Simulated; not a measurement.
Cl6Ga2, singlet, geometry from GFN2-xTB (such geometries of metal compounds can be far from the true shape); PBE/def2-SVP.

The input:
Input:
```yaml
crystal:
  periodic: [false, false, false]
  atoms:
    - {symbol: Ga, position_ang: [1.62364379, 0.00011826, 0.00217099]}
    - {symbol: Ga, position_ang: [-1.62364379, -0.00011826, -0.00217099]}
    - {symbol: Cl, position_ang: [-0.00012367, 1.64164477, 0.00306662]}
    - {symbol: Cl, position_ang: [2.57654889, -0.00326780, 1.85325519]}
    - {symbol: Cl, position_ang: [2.58149517, 0.00364351, -1.84635832]}
    - {symbol: Cl, position_ang: [0.00012367, -1.64164477, -0.00306662]}
    - {symbol: Cl, position_ang: [-2.58149517, -0.00364351, 1.84635832]}
    - {symbol: Cl, position_ang: [-2.57654889, 0.00326780, -1.85325519]}
basis:
  gaussian:
    orbitals: def2-SVP
    final_grid: {core_spheres: 6, valence_spheres: 12, degree: 29}
hamiltonian:
  xc: pbe
```

Output, abridged:

```
Functional definition: PBE
1880 factors; their error is unknown
mean field evaluation 1: about -179815.1674 eV, gradient 4.7e1 eV
mean field evaluation 2: about -179808.6561 eV, gradient 7.9e1 eV
mean field evaluation 4: about -179818.2606 eV, gradient 1.5e0 eV
mean field evaluation 8: about -179818.1575 eV, gradient 1.6e-2 eV
mean field -179818.15749464 eV, -6608.1954028030 hartree, gradient 2.4e-5 eV, S^2 0.000000; 0 other end points of the search recorded, 0 dependent functions left out
reference -179818.15754145 eV, -6608.1954045233 hartree; 82, 82 occupied and 90, 90 virtual orbitals, 1880 factors
Total energy: -179818.15754145 eV, -6608.1954045233 hartree
```
